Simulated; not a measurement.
Species: neutral roentgenium. Configuration: [Rn] 5f14 6d10 7s1 (a chosen configuration; the ground configuration is not known). Calculated with a radial shooting solver on a logarithmic mesh with Libxc functionals: Dirac Kohn-Sham, BLYP, spin-unpolarised, spherical densities, finite nucleus; Fermi nuclear charge, rms radius 6.05 fm (estimated from 0.836 A^(1/3) + 0.57 fm).

Normalised radial functions P(r) = r R(r) (large component), r in bohr:

r           5f5/2    6d5/2
0.002685   0.0000   0.0002
0.003727   0.0000   0.0005
0.005132   0.0001   0.0012
0.007124   0.0002   0.0029
0.009811   0.0006   0.0066
0.01362    0.0019   0.0148
0.01891    0.0057   0.0315
0.02604    0.0157   0.0613
0.03614    0.0424   0.1088
0.04978    0.1034   0.1634
0.0691     0.2304   0.1919
0.09516    0.4335   0.1324
0.1321     0.6675  -0.0484
0.1834     0.7352  -0.2376
0.2525     0.3967  -0.1964
0.3506    -0.3737   0.1361
0.4828    -1.1054   0.3827
0.6702    -1.2952   0.1521
0.9229    -0.9358  -0.3832
1.281     -0.4441  -0.7590
1.779     -0.1384  -0.7552
2.449     -0.0281  -0.5349
3.4       -0.0031  -0.2899
4.682     -0.0002  -0.1241
6.5       0.0000  -0.0372
8.951     0.0000  -0.0075
12.43     0.0000  -0.0008

5f5/2: eigenvalue -65.320 eV, 1 radial node at r = 0.303 bohr, <r> = 0.723 bohr, 90 % of the charge inside 1.09 bohr. 6d5/2: eigenvalue -5.329 eV, 3 radial nodes at r = 0.123, 0.312, 0.739 bohr, <r> = 1.95 bohr, 90 % of the charge inside 3.06 bohr.

Cost: the run behind this took 0.26 s of wall time on one thread (processor not recorded).
